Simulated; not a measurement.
Charge is removed step by step from the 6p level of Ds, starting from [Rn] 5f14 6d9 7s1. Calculated with a radial shooting solver on a logarithmic mesh with Libxc functionals: scalar-relativistic Kohn-Sham, LDA (Slater exchange, Perdew-Wang correlation), spin-unpolarised, spherical densities, finite nucleus; Fermi nuclear charge, rms radius 6.05 fm (estimated from 0.836 A^(1/3) + 0.57 fm).

removed (e)  E - E(0) (eV)  eigenvalue (eV)  E minus straight line (eV)
0                    0.000          -53.014                       0.000
0.25                13.573          -55.806                      -1.102
0.5                 27.861          -58.732                      -1.490
0.75                42.895          -61.775                      -1.132
1                   58.702          -64.924                       0.000

Removing the whole electron costs 58.702 eV by Delta-SCF, against 53.014 eV from minus the eigenvalue at the starting occupation. Slater's transition state (half an electron removed) gives 58.732 eV. Integrating minus the eigenvalue over the occupation (Janak's theorem) gives 58.811 eV. In this scalar-relativistic scheme the density is built from large components alone, so the theorem holds only approximately. The mean slope of the eigenvalue, de/dn, is 11.9 eV per electron.

Timing: 5 timed runs behind this took 0.19 s of wall time each, on one thread (processor not recorded).
